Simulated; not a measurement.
Results of a calculation; reference values are marked as such.
Q: Neutral oganesson, 118 electrons, occupied as [Rn] 5f14 6d10 7s2 7p6 (a chosen configuration; the ground configuration is not known). Level of theory: scalar-relativistic Kohn-Sham, r2SCAN, spin-polarised, spherical densities, finite nucleus; meta-GGA in the generalised Kohn-Sham scheme; Fermi nuclear charge, rms radius 6.14 fm (estimated from 0.836 A^(1/3) + 0.57 fm) (a radial shooting solver on a logarithmic mesh with Libxc functionals). Some entries of the table are withheld. Estimate them.

orbital,occ.,eigenvalue (hartree),<r^2> (bohr^2),r(max) (bohr)
1s,2,-8191.759,0.0001153,0.004485
2s,2,-1717.057,0.001663,0.03067
2p,6,-1234.833,0.001858,0.02959
3s,2,-467.5331,0.01097,0.08994
3p,6,-339.6600,0.01389,0.1005
3d,10,-270.6039,0.01203,0.08396
4s,2,-138.1270,0.04894,0.2001
4p,6,-96.81428,(1),(2)
4d,10,-70.51485,0.06992,0.2322
4f,14,-47.26076,0.06242,0.1951
5s,2,-38.27611,0.1862,0.3972
5p,6,-24.43158,0.2566,0.4620
5d,10,-14.61935,0.3239,0.5060
6s,2,-8.24714,0.7215,0.7689
5f,14,-5.77243,0.4304,0.5449
6p,6,-4.19888,1.121,0.9359
6d,10,-1.36083,1.917,(3)
7s,2,-1.05043,(4),1.621
7p,6,-0.27200,8.197,2.263

A: 
(1) 4p <r^2> (bohr^2): 0.06449
(2) 4p r(max) (bohr): 0.2288
(3) 6d r(max) (bohr): 1.146
(4) 7s <r^2> (bohr^2): 3.639

Time and hardware: the run behind this took 0.31 s of wall time on one thread (processor not recorded).
